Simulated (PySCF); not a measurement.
C₄HCl₂F, SMILES C(C#C)(F)=C(Cl)Cl. Atoms are numbered in the order given.

```xyz
8

C     -0.1574     3.1261     0.0000
C      0.2185     1.9732     0.0000
C      0.6859     0.6364     0.0000
F      2.0047     0.4737     0.0000
C     -0.1102    -0.4559     0.0000
Cl    -1.8143    -0.3299     0.0000
Cl     0.5574    -2.0283     0.0000
H     -0.4960     4.1464     0.0000
```

Geometry optimised at PBE0-D3(BJ)/def2-SVP. The structure was generated by enumeration, and PubChem lists no compound with its InChIKey, so it may never have been made.

Method: PBE/def2-TZVP (PySCF).

Atomic charges (e):

| atom | meta-Löwdin | Löwdin | IAO | Mulliken |
|---|---|---|---|---|
| C1 | -0.16 | -0.04 | -0.18 | -0.10 |
| C2 | -0.05 | -0.09 | -0.05 | 0.01 |
| C3 | 0.24 | -0.38 | 0.24 | 0.05 |
| F4 | -0.22 | 0.25 | -0.23 | -0.13 |
| C5 | -0.07 | -0.80 | -0.12 | 0.03 |
| Cl6 | 0.04 | 0.46 | 0.06 | -0.01 |
| Cl7 | 0.03 | 0.46 | 0.06 | -0.02 |
| H8 | 0.18 | 0.13 | 0.21 | 0.18 |

Computed Mayer and Wiberg (Löwdin basis) orders of the bonds:
```csv
bond,Mayer,Wiberg
C1–C2,2.62,2.84
C2–C3,1.28,1.33
C3–F4,1.17,1.75
C3–C5,1.66,1.79
C5–Cl6,1.20,1.78
C5–Cl7,1.19,1.79
C1–H8,0.99,0.91
```
